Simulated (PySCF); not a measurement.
Isomers of C8H9N, mass 119.073 u with the commonest isotopes. Method used: PBE0/pcSseg-1 in PySCF (dipole) on a GFN2-xTB geometry, gas phase. One conformer each, none proved a minimum here; rigid rotors.

Question: Order these by rotational constant A, smallest first.
A. `[CH3:1]/[CH:2]=[N:3]\[c:4]1[cH:5][cH:6][cH:7][cH:8][cH:9]1` with C2–N3–C4–C5 -76°
B. `[CH2:1]=[CH:2][c:3]1[cH:4][n:5][cH:6][cH:7][c:8]1[CH3:9]` with C1–C2–C3–C4 -33°
C. `[CH3:1]/[CH:2]=[CH:3]/[c:4]1[cH:5][cH:6][n:7][cH:8][cH:9]1` with C2–C3–C4–C5 179°

Answer: B (2547 MHz), A (3763 MHz), C (5340 MHz).

Question: Order these by radius of gyration √(Σ m r²/M), smallest first.
A. `[CH3:1]/[CH:2]=[N:3]\[c:4]1[cH:5][cH:6][cH:7][cH:8][cH:9]1` with C2–N3–C4–C5 -76°
B. `[CH3:1]/[CH:2]=[CH:3]/[c:4]1[cH:5][cH:6][n:7][cH:8][cH:9]1` with C2–C3–C4–C5 179°
C. `[CH2:1]=[CH:2][c:3]1[cH:4][n:5][cH:6][cH:7][c:8]1[CH3:9]` with C1–C2–C3–C4 -33°

Answer: C (2.070 Å), A (2.145 Å), B (2.374 Å).

Question: Order these by rotational constant B, smallest first.
A. `[CH3:1]/[CH:2]=[CH:3]/[c:4]1[cH:5][cH:6][n:7][cH:8][cH:9]1` with C2–C3–C4–C5 179°
B. `[CH2:1]=[CH:2][c:3]1[cH:4][n:5][cH:6][cH:7][c:8]1[CH3:9]` with C1–C2–C3–C4 -33°
C. `[CH3:1]/[CH:2]=[N:3]\[c:4]1[cH:5][cH:6][cH:7][cH:8][cH:9]1` with C2–N3–C4–C5 -76°

Answer: A (874.2 MHz), C (1113 MHz), B (1596 MHz).

| SMILES | point group | Ia (u·Å²) | Ib (u·Å²) | Ic (u·Å²) | κ | μa (D) | μb (D) | μc (D) |
| --- | --- | --- | --- | --- | --- | --- | --- | --- |
| C=Cc1cnccc1C | C1 | 198.39 | 316.73 | 505.60 | -0.23 | 1.10 | 2.51 | 0.06 |
| C/C=N\c1ccccc1 | C1 | 134.31 | 454.18 | 506.87 | -0.92 | 1.31 | 0.78 | 1.63 |
| C/C=C/c1ccncc1 | – | 94.64 | 578.07 | 669.60 | -0.95 | 3.26 | 0.20 | 0.00 |

Time and hardware: 3 timed runs behind this (PBE0/pcSseg-1 NMR shielding; inputs of 18 atoms) needed 32 s to 2.6 min of wall time each, on one thread of Intel Xeon at 2.5 GHz (where recorded). Some hosts were shared, so the times are rough.
